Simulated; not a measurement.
Ideal-gas functions of FH2ISSi, SMILES `F[SiH](S)I` at 600 K and 1 bar, from a frequency run at PBE0-D4/def2-TZVP.

Molar mass 208.07 g/mol, point group C1 (symmetry number 1), electronic degeneracy 1, moments of inertia 122.374, 464.784, 560.019 u Å². Harmonic wavenumbers (cm⁻¹, unscaled): 117, 193, 203, 252, 369, 538, 673, 796, 850, 907, 2278, 2707.

Use S(trans) = R[1.5 ln M + 2.5 ln T − 1.1517]; rotational temperatures θ = 24.2544 K / I; S(rot) = R[ln(√π/σ · √(T³/θAθBθC)) + 1.5]; for each mode x = 1.438777 ν̃/T, S = R[x/(eˣ − 1) − ln(1 − e⁻ˣ)] and H = RT x/(eˣ − 1); 1 cm⁻¹ = 0.0119627 kJ/mol; R = 8.31446 J/(mol·K).

Question: By hand: the entropy, in J/(mol·K).

Answer: Translation 190.0. Rotation: θ = 0.1982, 0.0522, 0.0433 K, giving 129.1. Vibration, mode by mode: 18.91, 14.79, 14.38, 12.63, 9.60, 6.75, 5.18, 4.10, 3.70, 3.32, 0.23, 0.09, in all 93.7. Electronic 0.0. Sum 412.8 J/(mol·K).

Question: By hand: H − E and G − E in kJ/mol, counted from the electronic energy.

Answer: Zero-point energy ½ × 9883 × 0.0119627 = 59.1; thermal vibration 28.0; translation, rotation and pV give 4 RT = 20.0. H − E = 107.1 kJ/mol, and G − E = 107.1 − 600 × 412.8/1000 = -140.6 kJ/mol.

Vibration gives 23 % of the entropy, 18.9 J/(mol·K) of it from the mode under 150 cm⁻¹: soft modes count most, and the harmonic formula is weakest for them. The sum counts one conformer and one mirror image; others add a mixing term.

Wall-clock times of runs on this molecule (6 atoms): PBE0-D4/def2-TZVP relaxation, 30 s; PBE0-D4/def2-TZVP vibrational analysis, 1.7 min. They ran on 2 threads of Arm Neoverse V2. The hosts were shared, and the program was a development build.
